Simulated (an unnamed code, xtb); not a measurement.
# Two structures of C3H3FNa+

Structure a is a singlet given by its coordinates and structure b is a singlet given by its coordinates. Both are isolated ions in the gas phase, relaxed with B3LYP-D3(BJ)/def2-SVP.

a (Å):

```xyz
8

C    -0.3774    2.0785   -2.1402
C    -0.5919    1.4110   -1.0351
C    -0.8382    0.7115    0.0333
F    -0.2647    1.0911    1.2682
Na    0.7554    1.9650    2.8810
H    -1.0321    2.9047   -2.4424
H     0.4590    1.8275   -2.8035
H    -1.4519   -0.1804    0.1586
```

Close contacts (Å): C1–C2 1.31, C2–C3 1.30, C3–F4 1.41, F4–Na5 2.10, C1–H6 1.10, C1–H7 1.10, C3–H8 1.09.

b (Å):

```csv
atom,x (Å),y (Å),z (Å)
C,-0.4181,1.3764,1.5561
C,-0.1000,-0.0075,1.8838
C,0.1500,-1.1711,2.1192
F,-0.9905,1.3878,0.2485
Na,-1.1424,-0.5876,-0.6716
H,-1.1636,1.8072,2.2408
H,0.4772,2.0147,1.5244
H,0.3922,-2.1893,2.3790
```

Close contacts (Å): C1–C2 1.46, C1–F4 1.43, C2–C3 1.21, C2–Na5 2.82, F4–Na5 2.18, C1–H6 1.10, C1–H7 1.10, C3–H8 1.08.

Task: Estimate which is lower in electronic energy at CCSD(T)/def2-SVP + ΔMP2/def2-TZVPP, and by roughly how much.

Result: The CCSD(T)/def2-SVP + ΔMP2/def2-TZVPP calculation puts structure b lower, by 3.8 kcal/mol.

Level by level:

```csv
level,geometry,E(b) − E(a) (kcal/mol),departure from the last row (kcal/mol),"job, with rough time for the two"
GFN2-xTB,GFN2-xTB,−2.5,+1.3,optimisation
HF/STO-3G,GFN2-xTB,−13.5,−9.8,"single point, 0.34 s"
r2SCAN-D4/def2-SVP,GFN2-xTB,+2.0,+5.8,"single point, 5.5 s"
B3LYP-D3(BJ)/def2-SVP,B3LYP-D3(BJ)/def2-SVP,+0.3,+4.1,"optimisation, 82 s"
HF/def2-SVP,B3LYP-D3(BJ)/def2-SVP,−3.8,−0.1,part of the CCSD(T) run
MP2/def2-SVP,B3LYP-D3(BJ)/def2-SVP,−6.4,−2.6,part of the CCSD(T) run
CCSD(T)/def2-SVP,B3LYP-D3(BJ)/def2-SVP,−2.2,+1.6,single point
CCSD(T)/def2-SVP + ΔMP2/def2-TZVPP,B3LYP-D3(BJ)/def2-SVP,−3.8,,"single point, 31 s"
```

r2SCAN-D4/def2-SVP puts the two in the other order. B3LYP-D3(BJ)/def2-SVP finds them nearly level. The largest departure from CCSD(T)/def2-SVP + ΔMP2/def2-TZVPP is that of HF/STO-3G, 9.8 kcal/mol. The last row adds to CCSD(T) the change of the MP2 difference between the two basis sets, here −1.6 kcal/mol.

With harmonic frequencies from B3LYP-D3(BJ)/def2-SVP (ideal gas, rigid rotor, one conformer each, 298.15 K, 1 atm): on the last row, ΔE + ΔZPE = −3.0 kcal/mol. A mode under 50 cm⁻¹ makes harmonic enthalpies and free energies unreliable, so none is given.

The correlated steps freeze 5 core orbitals; the last core shell of Na is correlated, in a basis made for valence electrons. Run with the unnamed code, xtb 6.7.1; the last row on 1 thread of Arm Neoverse V1 on a shared host.

Wall times with 8 atoms in the input: unnamed code (12 runs), 0.16 s to 1.9 min each. They ran on one thread of Arm Neoverse V1. Each time covers all that its run computed. The machines were shared with other jobs. The unnamed code was a development build.
